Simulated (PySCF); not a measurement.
# NQR parameters of cis-OsH2(CO)4 (SMILES [H][Os]([H])(<-[C-]#[O+])(<-[C-]#[O+])(<-[C-]#[O+])<-[C-]#[O+])

Geometry:
| atom | x (Å) | y (Å) | z (Å) |
| --- | --- | --- | --- |
| Os1 | 0.206 | 0.000 | 0.205 |
| H2 | 0.269 | 0.000 | 1.821 |
| C3 | 0.265 | -0.003 | -1.713 |
| O4 | 0.288 | -0.007 | -2.852 |
| H5 | 1.823 | -0.004 | 0.247 |
| C6 | -1.711 | 0.006 | 0.292 |
| O7 | -2.849 | 0.006 | 0.335 |
| C8 | 0.355 | 1.918 | 0.342 |
| O9 | 0.511 | 3.039 | 0.486 |
| C10 | 0.345 | -1.918 | 0.344 |
| O11 | 0.499 | -3.038 | 0.492 |

Calculated values (PySCF 2.14 with density-fitted X2C routines): field gradients with picture change, PBE/pcJ-1 (dyall-v2z on Os), 2c X2C, spin–orbit coupling included (SNSO), isolated molecule, finite nuclei, GFN2-xTB geometry. The geometry comes from tight binding, so the shape of the complex may be an artefact.

Quadrupole moments (barn): 17O -0.02558.

Task: Give Vzz, the asymmetry η and eQq/h.

Result: 
```tsv
nucleus	atoms	Vzz (au)	η	eQq/h (MHz)
17O	O4/O7	-0.203	0.80	1.22
17O	O9/O11	-0.208	0.00	1.25
```

Task: What do the heavy atoms' gradients become without picture change?

Result: 
```tsv
atoms	with picture change	without
Os1	2.777	2.763
```

Vzz in au. Without picture change the untransformed operator acts on decoupled orbitals, whose amplitude near the nucleus is too large, though p and d parts of opposite sign can make the total fall.

Cost: the PBE/pcJ-1 Os:dyall-v2z NMR shielding run behind this (11 atoms in its input) needed 8.6 min of wall time on one thread of AMD EPYC, with a peak memory of 2.2 GiB. The host was shared, so the time is rough.
